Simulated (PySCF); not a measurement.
Method: PBE-D3(BJ)/def2-TZVP // PBE-D3(BJ)/def2-SVP (PySCF). All species are isolated molecules in the gas phase. 

Reference species: [Ta(F)4(CH3)] (neutral, multiplicity 1).

- HOMO–LUMO gap = 4.92 eV
- coordination number = 5
- mean distance from the central atom to its bonded neighbours = 1.939 Å

Changed species: [Ta(F)(CH3)4] (4 of 5 F replaced by CH3; the reference has 1 of 5 F replaced by CH3).

Problem. What does the change do to the HOMO–LUMO gap, coordination number and mean distance from the central atom to its bonded neighbours?

Solution. the HOMO–LUMO gap decreases by 1.69 eV, to 3.23 eV; the coordination number is nearly the same; the mean distance from the central atom to its bonded neighbours goes up by 0.188 Å, to 2.127 Å.
